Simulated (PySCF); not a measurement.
Cost of excited-state runs on `C=N[SiH2]CC[SiH2]N`, C3H12N2Si2

Geometry (Å), atoms numbered from 1 in this order:
```xyz
19

C    -3.211    1.721   -0.065
N    -2.335    0.995   -0.575
Si   -2.069   -0.706   -0.661
C    -0.402   -0.982    0.213
C     0.736   -0.173   -0.403
Si    2.384   -0.458    0.491
N     3.570    0.454   -0.368
H    -4.091    1.357    0.474
H    -3.123    2.802   -0.148
H    -3.093   -1.577   -0.060
H    -1.979   -0.938   -2.103
H    -0.490   -0.733    1.273
H    -0.155   -2.044    0.169
H     0.837   -0.443   -1.455
H     0.467    0.884   -0.384
H     2.835   -1.850    0.399
H     2.227   -0.102    1.915
H     3.353    1.399   -0.641
H     4.528    0.403   -0.063
```

PySCF with density fitting, on 1 thread of an Intel Xeon 6975P-C, shared host. Command: `OMP_NUM_THREADS=1 python excited_run.py task.json out`

**Question.** How long does each of these runs take, and how much memory?
- magnetisability and related constants, BHandHLYP/6-31++G**; usual settings
- magnetisability and related constants, wB97X-D/pcSseg-1; isotopologues; writes grids

**Answer.** 
| run | level | basis functions | wall time | peak memory (GiB) |
| --- | --- | --- | --- | --- |
| magnetisability and related constants | BHandHLYP/6-31++G** | 206 | 30 s | 0.87 |
| magnetisability and related constants | wB97X-D/pcSseg-1 | 193 | 47 s | 0.92 |

Times from a shared host are rough.
